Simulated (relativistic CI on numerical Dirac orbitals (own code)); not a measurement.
**One change at a time: Md95+**

Base calculation: Dirac-Coulomb-Breit CI, orbitals from a KLI potential per configuration, a model potential for QED, unscaled Slater integrals.

Configurations in the expansion (outside the closed core 1s2): 2s2 2p2, 2s 2p3, 2p4, 2s2 2p 3s, 2s2 2p 3p, 2s2 2p 3d, 2p3 3s, 2p3 3p, 2p3 3d, 2s 2p2 3s, 2s 2p2 3p, 2s 2p2 3d, 2s2 2p 4s, 2s2 2p 4p, 2s2 2p 4d, 2s2 2p 4f, 2s2 3s2, 2s2 3s 3p, 2s2 3s 3d, 2s2 2p 5s, 2s2 3p2, 2s2 2p 5p, 2s2 2p 5d, 2s2 2p 5f, 2s2 2p 5g, 2s2 3p 3d, 2s 2p2 4s, 2s 2p 3s2, 2s2 3d2, 2s 2p2 4p, 2s 2p2 4d, 2s 2p2 4f, 2s 2p 3s 3p, 2s 2p 3s 3d, 2s 2p 3p2, 2s 2p 3p 3d. Levels of other configurations are missing.

The lowest level and the first level of each name with at least 55 % of one term (blank where a level has no safe partner in the second run):

```
          Level  Base (eV)  Shift (eV)
   2s2 2p2 3P_0        0.0         0.0
   2s2 2p2 3P_1     6405.8        -2.7
   2s2 2p2 1D_2     6419.7        -2.7
   2s2 2p2 3P_2    12901.5        +4.0
   2s2 2p2 1S_0    13003.5        +5.3
   2s 2p3 3D°_3    13347.4        -4.5
   2s 2p3 3P°_0    13470.6        -4.4
   2s 2p3 1D°_2    13505.6        -3.9
   2s 2p3 3P°_1    13513.2        -4.2
       2p4 3P_2    14057.5       -11.9
       2p4 1S_0    14161.4       -13.2
       2p4 3P_1    20514.1        -5.2
       2p4 1D_2    20528.2        -5.0
2s2 2p 3s 3P°_0    22661.6        -0.3
2s2 2p 3s 3P°_1    22664.6        -1.6
 2s2 2p 3p 3D_1    22804.8        -2.0
 2s2 2p 3p 3P_0    22898.4        +1.2
 2s 2p2 3s 3P_0    23225.3        -7.6
2s2 2p 3d 3F°_2    24829.6        -2.6
       2p4 3P_0    27078.0        -5.8
2s2 2p 3s 3P°_2    29189.2        +7.6
2s2 2p 3s 1P°_1    29203.9        +7.4
```

At this charge energies of transitions that change n are usually good to better than 1 %, and those within a shell (Δn = 0) to a few per cent.

One thing was changed in a second run, which moved the levels as shown. Which?
A. QED terms removed
B. Breit term removed
C. configuration mixing switched off
D. valence Slater integrals scaled by 0.9

C. Configuration mixing switched off. Without mixing, levels that were pushed by configurations of the same parity and J return to their single-configuration places.

LS names give the leading component of a level, which can be under half, so a name can repeat, a term be missing and a line seem to break the LS rules.

Of two timed runs behind this, the shorter took 3.6 s of wall time and the longer 3.7 s, on one thread (processor not recorded).
